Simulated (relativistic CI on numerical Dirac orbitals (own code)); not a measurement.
**Energy levels of Sg⁹²⁺**

These numbers are calculated, not measured: Dirac-Coulomb-Breit CI, KLI orbitals optimised for each configuration, QED by a radiative potential, unscaled Slater integrals (own radial code, finite nucleus).

CI space (outside the closed core [Ne]): 3s2 3p2, 3s2 3p 3d, 3s 3p3, 3s2 3d2, 3p4, 3s 3p2 3d, 3p2 3d2, 3s 3p 3d2, 3p3 3d, 3s2 3d 4s, 3s2 3p 4s, 3s2 3d 4p, 3s2 3p 4p, 3s 3p 3d 4s, 3p3 4s, 3s2 3p 4d. Levels of other configurations are missing.

The lowest level is 3s2 3p2 3P_0, with 67 % of that term; Hund's rules for 3s2 3p2 give 3P with J = 0, in agreement.

```tsv
No.	Configuration	Term	J	E (eV)	%	Next component (%)	jj configuration (%)
1	3s2 3p2	3P	0	0.00	67	33 1S	3p1/2^2 (100)
2	3s2 3p2	3P	1	2185.65	100		3p1/2 3p3/2 (100)
3	3s2 3p2	1D	2	2198.33	66	34 3P	3p1/2 3p3/2 (100)
4	3s 3p3(2P°)	3P°	2	2496.98	47	23 5S°	3s 3p3/2 (96)
5	3s 3p3(2P°)	1P°	1	2529.04	21	20 3D°	3s 3p3/2 (66)
6	3s2 3p 3d	3F°	2	2531.37	72	19 1D°	3p1/2 3d3/2 (96)
7	3s2 3p 3d	3D°	1	2621.05	34	22 1P°	3p1/2 3d3/2 (66)
8	3s 3p2(1S)<2S> 3d	3D	1	2852.05	49	33 5F	3s 3p1/2^2 3d3/2 (100)
9	3s 3p2(1S)<2S> 3d	3D	2	2864.99	30	17 3F	3s 3p1/2^2 3d3/2 (100)
10	3s2 3p 3d	3P°	2	2987.80	48	35 3D°	3p1/2 3d5/2 (99)
11	3s2 3p 3d	3F°	3	2992.33	46	31 1F°	3p1/2 3d5/2 (100)
12	3s 3p2(1S)<2S> 3d	3D	3	3301.57	39	16 5D	3s 3p1/2^2 3d5/2 (100)
13	3s 3p2(1S)<2S> 3d	3D	2	3325.99	27	24 3F	3s 3p1/2^2 3d5/2 (100)
14	3s2 3p2	3P	2	4399.47	66	33 1D	3p3/2^2 (99)
15	3s2 3p2	1S	0	4431.81	66	32 3P	3p3/2^2 (99)
16	3s 3p3(2D°)	3D°	2	4662.09	50	43 5S°	3s 3p1/2 3p3/2^2 (93)
17	3s 3p3(2D°)	3D°	3	4694.26	94	3 3s2 3p 3d 3F°	3s 3p1/2 3p3/2^2 (94)
18	3s 3p3(2P°)	3P°	0	4704.39	74	25 3s2 3p 3d 3P°	3s 3p1/2 3p3/2^2 (74)
19	3s 3p3(2D°)	1D°	2	4722.95	43	22 3s2 3p 3d 3D°	3s 3p1/2 3p3/2^2 (56)
20	3s 3p3(2P°)	3P°	1	4728.92	21	21 3s2 3p 3d 3P°	3s 3p1/2 3p3/2^2 (63)
21	3s 3p3(2P°)	3P°	1	4756.77	36	25 3S°	3s 3p1/2 3p3/2^2 (99)
22	3s2 3p 3d	3F°	3	4780.76	49	38 1F°	3p3/2 3d3/2 (94)
23	3s2 3p 3d	3P°	0	4802.12	74	25 3s 3p3 3P°	3p3/2 3d3/2 (74)
24	3s2 3p 3d	3P°	1	4803.19	34	25 3D°	3p3/2 3d3/2 (63)
25	3s 3p3(2D°)	1D°	2	4807.09	34	27 3s2 3p 3d 3D°	3s 3p1/2 3p3/2^2 (50)
26	3s 3p2(3P)<4P> 3d	5F	2	4991.45	37	23 3F	3s 3p1/2 3p3/2 3d3/2 (90)
27	3s 3p2(3P)<4P> 3d	5D	0	4998.63	77	17 3P	3s 3p1/2 3p3/2 3d3/2 (97)
28	3s 3p2(3P)<4P> 3d	5D	1	5001.80	47	24 5F	3s 3p1/2 3p3/2 3d3/2 (100)
29	3s 3p2(3P)<4P> 3d	5F	3	5011.36	39	36 3F	3s 3p1/2 3p3/2 3d3/2 (100)
30	3s 3p2(1D)<2D> 3d	3G	4	5039.60	33	27 3F	3s 3p1/2 3p3/2 3d3/2 (99)
31	3p4	3P	2	5044.55	31	16 1D	3s 3p1/2 3p3/2 3d3/2 (51)
32	3s 3p2(3P)<2P> 3d	3F	2	5058.00	48	13 3s2 3d2 3F	3s 3p1/2 3p3/2 3d3/2 (81)
33	3p4	1S	0	5070.32	34	26 3s 3p2 3d 3P	3p3/2^2 (51)
34	3s 3p2(1D)<2D> 3d	1F	3	5076.48	26	25 3D	3s 3p1/2 3p3/2 3d3/2 (100)
35	3s 3p2(3P)<2P> 3d	3D	1	5085.52	22	20 3P	3s 3p1/2 3p3/2 3d3/2 (100)
36	3s 3p2(1D)<2D> 3d	3G	3	5088.57	27	26 3F	3s 3p1/2 3p3/2 3d3/2 (100)
37	3s 3p2(3P)<2P> 3d	3D	1	5090.58	40	19 5P	3s 3p1/2 3p3/2 3d3/2 (100)
38	3s 3p2(1D)<2D> 3d	3D	2	5100.01	24	13 3F	3s 3p1/2 3p3/2 3d3/2 (80)
39	3s2 3d2	3F	2	5130.90	23	20 3s 3p2 3d 3F	3s 3p1/2 3p3/2 3d3/2 (46)
40	3s 3p2(1D)<2D> 3d	3D	1	5140.06	35	28 1P	3s 3p1/2 3p3/2 3d3/2 (99)
41	3s2 3d2	3P	0	5145.00	25	25 3p4 1S	3d3/2^2 (40)
42	3s2 3p 3d	3F°	4	5165.36	99		3p3/2 3d5/2 (99)
43	3s2 3p 3d	1D°	2	5183.00	45	43 3P°	3p3/2 3d5/2 (99)
44	3s2 3d2	3F	2	5193.73	30	17 3s 3p2 3d 3F	3s 3p1/2 3p3/2 3d3/2 (50)
45	3s2 3p 3d	3D°	3	5212.36	68	29 1F°	3p3/2 3d5/2 (98)
46	3s2 3p 3d	1P°	1	5231.22	61	28 3P°	3p3/2 3d5/2 (99)
47	3s 3p2(1D)<2D> 3d	3P	0	5234.43	34	32 3s2 3d2 3P	3d3/2^2 (51)
48	3s 3p<3P°> 3d2(3F)	5G°	2	5349.89	35	27 3F°	3s 3p1/2 3d3/2^2 (76)
49	3p3(2P°) 3d	3P°	0	5386.06	41	22 3s 3p 3d2 3P°	3p3/2 3d3/2 (62)
50	3s 3p<1P°> 3d2(3F)	3G°	3	5387.25	22	18 3F°	3s 3p1/2 3d3/2^2 (77)
51	3p3(2P°) 3d	3D°	2	5392.35	18	17 3s 3p 3d2 5G°	3p3/2 3d3/2 (56)
52	3p3(2P°) 3d	3D°	1	5401.42	29	21 3P°	3p3/2 3d3/2 (79)
53	3p3(2P°) 3d	3F°	3	5420.45	21	17 1F°	3p3/2 3d3/2 (76)
54	3s 3p2(3P)<4P> 3d	5D	4	5421.71	45	35 5F	3s 3p1/2 3p3/2 3d5/2 (99)
55	3s 3p2(3P)<4P> 3d	3P	2	5455.43	33	17 5P	3s 3p1/2 3p3/2 3d5/2 (96)
56	3s 3p2(1D)<2D> 3d	3G	5	5457.93	65	35 5F	3s 3p1/2 3p3/2 3d5/2 (100)
57	3s 3p<1P°> 3d2(3F)	3D°	1	5458.63	32	20 5F°	3s 3p1/2 3d3/2^2 (98)
58	3s 3p<3P°> 3d2(1S)	3P°	0	5463.20	33	28 5D°	3s 3p1/2 3d3/2^2 (62)
59	3s 3p2(3P)<4P> 3d	3F	3	5470.29	36	35 5P	3s 3p1/2 3p3/2 3d5/2 (98)
60	3s 3p 3d2	3D°	1	5473.01	22	20 3P°	3s 3p1/2 3d3/2^2 (81)
61	3s 3p<3P°> 3d2(3F)	3D°	2	5479.73	24	13 5F°	3s 3p1/2 3d3/2^2 (80)
62	3s 3p2(1D)<2D> 3d	3D	3	5486.56	60	11 3F	3s 3p1/2 3p3/2 3d5/2 (95)
63	3s 3p2(3P)<4P> 3d	3P	1	5492.33	32	30 3D	3s 3p1/2 3p3/2 3d5/2 (99)
64	3s 3p2(1D)<2D> 3d	3F	4	5494.17	42	32 1G	3s 3p1/2 3p3/2 3d5/2 (95)
65	3s 3p2(1D)<2D> 3d	1D	2	5500.55	34	23 3P	3s 3p1/2 3p3/2 3d5/2 (97)
66	3s 3p2(3P)<2P> 3d	3D	3	5507.52	34	20 3s2 3d2 3F	3s 3p1/2 3p3/2 3d5/2 (80)
67	3s 3p2(3P)<2P> 3d	3F	4	5510.92	53	20 3G	3s 3p1/2 3p3/2 3d5/2 (82)
68	3s 3p2 3d	3D	1	5515.03	26	25 3P	3s 3p1/2 3p3/2 3d5/2 (80)
69	3s 3p2 3d	3P	2	5533.36	20	16 3D	3s 3p1/2 3p3/2 3d5/2 (67)
70	3s 3p2(3P)<2P> 3d	3F	3	5536.97	28	28 1F	3s 3p1/2 3p3/2 3d5/2 (81)
```

Energies count from the lowest computed level; ° marks odd parity. Percentages are summed over parent terms; the parents shown are those of the largest component, closed shells are left out there, and <> holds an intermediate term. Filled j subshells are mostly left out of the jj labels.

The mean weight of the leading LS term, summed over parents, in these 70 levels is 43 %, and that of the leading jj configuration (from the same eigenvectors) 85 %, so jj coupling describes them better and the LS labels are nominal.

At this charge energies of transitions that change n are usually good to better than 1 %, and those within a shell (Δn = 0) to a few per cent.

LS names give the leading component of a level, which can be under half, so a name can repeat, a term be missing and a line seem to break the LS rules.

The run behind this took 0.51 s of wall time on one thread (processor not recorded).
